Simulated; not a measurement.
Starting geometry of a relaxation: O3Si3, start arrangement: linear chain, atoms in the order Si-O-Si-O-Si-O.

```xyz
6

Si     0.0000     0.0000    -4.3098
O      0.0000     0.0000    -2.5859
Si     0.0000     0.0000    -0.8620
O      0.0000     0.0000     0.8620
Si     0.0000     0.0000     2.5859
O      0.0000     0.0000     4.3098
```
Charge 0, spin multiplicity 1.

### Question
Describe the outcome of relaxing it with PBE-D3(BJ)/def2-TZVP, restricted.

### Answer
After 35 energy evaluations the energy has fallen by 705.6 kJ/mol and the atoms rearrange to a network that is planar, 6 bonds (3 O with 2 neighbours, 3 Si with 2 neighbours). Against the start: Newly counted as bonds: Si1–O6 (8.62 → 1.69 Å). The end point (D3h): minimum.

Final geometry:
```xyz
6

Si     1.4448     0.5164    -0.9677
O     -0.0914     0.0866    -1.5181
Si    -1.5539    -0.4129    -0.8401
O     -1.2133    -0.4336     0.8126
Si     0.1090    -0.1036     1.8078
O      1.3047     0.3471     0.7055
```

The run left the line of its start without a push: numerical noise or an electronic solution of lower symmetry bent it. The multiplicity was held at 1; other spin states were not compared, and one may lie lower. Bonds are judged by distance (1.2 times the sum of covalent radii, 1.32 for bridging hydrogen, 1.5 where pieces are held stiffly; atoms across a flat four-ring of two O, N, S or halogen bridges, and doubly bridged s-block atoms, are not joined).
